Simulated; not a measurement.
Isolated molecules relaxed with PBE0-D4/def2-TZVP; ΔE leaves out vibrations. CBS: MP2 limit from def2 TZ/QZ plus the TZ coupled-cluster correction, frozen cores. This one scheme is used for every species. Functionals use def2-TZVPP. For Ge outer-core shells are correlated without core-valence functions, which leaves a few kJ/mol of doubt a bond. Scalar relativity is left out up to krypton. One conformer a species, not always the lowest.

Consider the substitution at a C–Ge bond: `F[CH2][GeH2][GeH3]` + `N[SiH2][SiH3]` → `FCN[SiH2][SiH3]` + digermane.

```
             species  r2SCAN energy (Eh)
`F[CH2][GeH2][GeH3]`         -4296.12478
     `N[SiH2][SiH3]`          -637.91537
   `FCN[SiH2][SiH3]`          -776.45882
      `[GeH3][GeH3]`         -4157.58265
```

(1) Work out ΔE.

Largest T1 diagnostic among the species: 0.012.

## Answers

(1) ΔE = (-776.45882) + (-4157.58265) − (-4296.12478) − (-637.91537) = -0.00132 Eh = -3.5 kJ/mol. CCSD(T)/CBS gives +2.1 kJ/mol.

In def2-TZVPP, CCSD(T) changes the Hartree–Fock value by +6.0 kJ/mol (the triples alone add −0.4 kJ/mol) and MP2 changes it by +8.4 kJ/mol.

Wall-clock time of a run on species here: PBE0-D4/def2-TZVP vibrational analysis, 1.8 min. It ran on 2 threads (processor not recorded). Development build of the program.
